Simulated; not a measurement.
`C[O][SnH]([F])[O]C` + `NB(F)F` → `C[O][SnH]([NH2])[F]` + `COB(F)F`  (redistribution)

Program: an electronic-structure code. Geometries: PBE0-D4/def2-TZVP. ΔE: electronic, gas phase. CCSD(T)/CBS is the MP2 limit (def2-TZVPP, def2-QZVPP) plus CCSD(T) − MP2 in def2-TZVPP, frozen cores. DFT in def2-TZVPP. def2 core potentials past Kr. For Sn outer-core shells are correlated without core-valence functions, which leaves a few kJ/mol of doubt a bond. One conformer a species, not always the lowest.

| level | ΔE (kJ/mol) |
| --- | --- |
| PBE0 | 0.6 |
| MP2/def2-QZVPP | 1.4 |

(1) What does CCSD(T)/CBS give? (Estimate.)

Largest T1 diagnostic among the species: 0.014.

Answers

(1) The program gave: +1.7 kJ/mol. The listed levels differ from it by -1.1, -0.3 kJ/mol.

CCSD(T)/CBS has its own doubt, a few kJ/mol and more with outer-core shells, so smaller differences from it don't rank the levels.

Wall-clock times of runs on species here: PBE0-D4/def2-TZVP vibrational analysis (3 runs), 53 s to 1.9 min each. They ran on 2 to 4 threads of Intel Xeon 6975P-C (where recorded). Some shared hosts; development build.
